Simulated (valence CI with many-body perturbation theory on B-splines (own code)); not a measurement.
E1 transitions of Cf66+

Method: relativistic CI+MBPT: four valence electrons over a frozen Dirac-Fock core [Ar] 3d10, radial functions for each j: 11 s, 11 p, 10 d, 8 f, 5 g, 2 h, with the one-electron correlation potential Σ1 (screened to all orders), the two-electron term Σ2, the three-electron term Σ3, Breit, model QED; selected single and double excitations, second order for the rest, scaled by the run's own slope (own B-spline code, finite nucleus).

The last digits are not significant, and no measured levels were compared; by estimate large intervals hold to a few tenths of a per cent, small ones and those within an open d or f shell to about a per cent. Among the levels kept, up to 570 cm⁻¹ of a level comes from second order outside the variational space, and about a tenth of that is noise between levels of different J, which matters for small intervals.

Lines 151 to 200 of 546 in falling wavelength, among levels below 129.18 Ry, chosen from the strongest by gf and those to the six lowest levels. Wavelengths and rates use the calculated energies. Electric multipoles are in the length gauge with retardation, E1 and E2 with the static RPA response of the core. Weak lines are less certain than strong ones. Lines between different terms over intervals too small for the method are left out, as are lines whose strength nearly cancels. The highest levels of a list are the least certain.

Levels are named by their leading jj configuration (3d3/2^4 stands for four electrons in 3d with j = 3/2), which in mixed levels can hold well under half, so a name can repeat and another be missing. Letters in brackets count levels of one name in rising energy.

```csv
λ vac (Å),Upper,Lower,A (s⁻¹),S (a.u.)
37.46,(4s 4p1/2 4d5/2^2) J=4 [a],(4s 4p1/2 4p3/2 4d5/2) J=3 [b],5.40e+11,1.26e-01
37.45,(4p1/2^2 4p3/2 4d5/2) J=2,(4p1/2^2 4p3/2^2) J=2,5.36e+11,6.95e-02
37.42,(4s 4p1/2 4p3/2 4d5/2) J=1 [a],(4s 4p1/2 4p3/2^2) J=0,3.37e+11,2.61e-02
37.39,(4s 4p1/2 4d5/2^2) J=1 [a],(4s 4p1/2 4p3/2 4d5/2) J=1 [c],7.60e+11,5.88e-02
37.37,(4s 4p1/2^2 4d5/2) J=2,(4s 4p1/2^2 4p3/2) J=1,8.19e+11,1.05e-01
37.37,(4s 4p1/2 4p3/2 4d5/2) J=3 [a],(4s 4p1/2 4p3/2^2) J=3,1.06e+11,1.92e-02
37.35,(4s^2 4d3/2 4d5/2) J=4,(4s^2 4p3/2 4d3/2) J=3,9.69e+10,2.24e-02
37.33,(4s^2 4d3/2 4d5/2) J=3,(4s^2 4p3/2 4d3/2) J=2,1.32e+11,2.37e-02
37.29,(4s 4p1/2 4d3/2 4d5/2) J=3 [c],(4s 4p1/2 4p3/2 4d3/2) J=2 [c],1.33e+11,2.38e-02
37.28,(4s^2 4d5/2^2) J=4,(4s^2 4p3/2 4d5/2) J=3,2.18e+12,5.02e-01
37.25,(4s 4p1/2 4d3/2 4d5/2) J=5,(4s 4p1/2 4p3/2 4d3/2) J=4,1.88e+11,5.28e-02
37.21,(4s 4p1/2 4d3/2 4d5/2) J=3 [a],(4s 4p1/2 4p3/2 4d3/2) J=3 [a],2.64e+11,4.69e-02
37.20,(4s 4p1/2 4d5/2^2) J=3 [a],(4s 4p1/2 4p3/2 4d5/2) J=4 [c],1.51e+11,2.68e-02
37.18,(4s 4p1/2 4d3/2 4d5/2) J=1 [b],(4s 4p1/2 4p3/2 4d3/2) J=1 [b],3.17e+11,2.42e-02
37.07,(4s^2 4p3/2 4d5/2) J=2,(4s^2 4p3/2^2) J=2,7.31e+11,9.20e-02
37.03,(4s^2 4d5/2^2) J=2,(4s^2 4p3/2 4d5/2) J=3,2.90e+11,3.64e-02
37.02,(4s 4p1/2 4d3/2 4d5/2) J=1 [c],(4s 4p1/2 4p3/2 4d3/2) J=1 [d],5.24e+11,3.94e-02
37.02,(4s 4p1/2 4d5/2^2) J=2 [a],(4s 4p1/2 4p3/2 4d5/2) J=1 [a],3.50e+11,4.38e-02
36.98,(4s 4p1/2 4d5/2^2) J=0,(4s 4p1/2 4p3/2 4d5/2) J=1 [b],1.22e+12,3.05e-02
36.98,(4s 4p1/2 4d3/2 4d5/2) J=3 [c],(4s 4p1/2 4p3/2 4d3/2) J=3 [b],1.72e+11,3.00e-02
36.94,(4s 4p1/2 4d3/2 4d5/2) J=4 [a],(4s 4p1/2 4p3/2 4d3/2) J=3 [a],2.56e+11,5.72e-02
36.88,(4s 4p1/2 4d5/2^2) J=5,(4s 4p1/2 4p3/2 4d5/2) J=4 [b],8.02e+11,2.18e-01
36.85,(4s 4p1/2 4d5/2^2) J=1 [b],(4s 4p1/2 4p3/2 4d5/2) J=2 [c],1.15e+12,8.50e-02
36.81,(4s^2 4p1/2 4d5/2) J=2,(4s^2 4p1/2 4p3/2) J=2,1.49e+11,1.83e-02
36.79,(4s^2 4d3/2 4d5/2) J=2,(4s^2 4p3/2 4d3/2) J=1,1.62e+11,2.00e-02
36.79,(4s 4p1/2 4d3/2 4d5/2) J=2 [b],(4s 4p1/2 4p3/2 4d3/2) J=2 [b],5.08e+11,6.24e-02
36.76,(4s 4p1/2 4d3/2 4d5/2) J=2 [c],(4s 4p1/2 4p3/2 4d3/2) J=2 [c],2.22e+11,2.72e-02
36.75,(4s 4p1/2 4d5/2^2) J=4 [a],(4s 4p1/2 4p3/2 4d5/2) J=3 [a],1.13e+12,2.48e-01
36.74,(4s 4p1/2 4d3/2 4d5/2) J=3 [a],(4s 4p1/2 4p3/2 4d3/2) J=2 [a],3.24e+11,5.54e-02
36.73,(4s 4p1/2 4d3/2 4d5/2) J=4 [b],(4s 4p1/2 4p3/2 4d3/2) J=4,1.45e+11,3.20e-02
36.72,(4s 4p1/2 4p3/2 4d5/2) J=2 [a],(4s 4p1/2 4p3/2^2) J=2 [a],7.12e+11,8.70e-02
36.70,(4p1/2^2 4p3/2 4d5/2) J=1,(4p1/2^2 4p3/2^2) J=0,9.05e+11,6.62e-02
36.66,(4s 4p1/2 4p3/2 4d5/2) J=3 [b],(4s 4p1/2 4p3/2^2) J=3,6.63e+11,1.13e-01
36.64,(4s 4p1/2 4d5/2^2) J=1 [b],(4s 4p1/2 4p3/2 4d5/2) J=1 [c],4.48e+11,3.26e-02
36.62,(4s^2 4p1/2 4d5/2) J=3,(4s^2 4p1/2 4p3/2) J=2,9.62e+11,1.63e-01
36.60,(4s 4p1/2 4p3/2 4d5/2) J=0,(4s 4p1/2 4p3/2^2) J=1 [b],8.72e+11,2.11e-02
36.59,(4s 4p1/2 4d5/2^2) J=2 [b],(4s 4p1/2 4p3/2 4d5/2) J=1 [b],3.44e+11,4.16e-02
36.56,(4s 4p1/2 4d3/2 4d5/2) J=2 [c],(4s 4p1/2 4p3/2 4d3/2) J=1 [b],1.77e+11,2.14e-02
36.55,(4s 4p1/2 4d3/2 4d5/2) J=1 [b],(4s 4p1/2 4p3/2 4d3/2) J=2 [b],2.59e+11,1.87e-02
36.51,(4s 4p1/2 4p3/2 4d5/2) J=2 [c],(4s 4p1/2 4p3/2^2) J=1 [b],1.76e+11,2.12e-02
36.48,(4s^2 4d3/2 4d5/2) J=2,(4s^2 4p3/2 4d3/2) J=2,6.10e+11,7.30e-02
36.45,(4s^2 4p1/2 4f5/2) J=2,(4s^2 4p1/2 4d3/2) J=1,5.45e+11,6.51e-02
36.41,(4s 4p1/2 4d5/2^2) J=4 [b],(4s 4p1/2 4p3/2 4d5/2) J=4 [c],4.56e+11,9.77e-02
36.41,(4s 4p1/2 4p3/2 4f5/2) J=2 [c],(4s 4p1/2 4p3/2 4d3/2) J=1 [d],5.94e+11,7.08e-02
36.40,(4s 4p1/2 4d3/2 4d5/2) J=2 [a],(4s 4p1/2 4p3/2 4d3/2) J=2 [a],5.03e+11,5.99e-02
36.38,(4s 4p1/2^2 4d5/2) J=3,(4s 4p1/2^2 4p3/2) J=2,9.19e+11,1.53e-01
36.31,(4s 4p1/2 4p3/2 4d5/2) J=1 [c],(4s 4p1/2 4p3/2^2) J=1 [a],1.03e+12,7.27e-02
36.30,(4s 4p1/2 4d3/2 4d5/2) J=2 [a],(4s 4p1/2 4p3/2 4d3/2) J=1 [a],3.60e+11,4.25e-02
36.27,(4s^2 4d3/2 4f5/2) J=2,(4s^2 4d3/2^2) J=2,2.45e+11,2.89e-02
36.27,(4s^2 4d5/2^2) J=0,(4s^2 4p3/2 4d5/2) J=1,2.44e+12,5.74e-02
```

The run behind this took 4.4 min (wall time) on one thread of Arm Neoverse N1. The host was shared with other jobs.
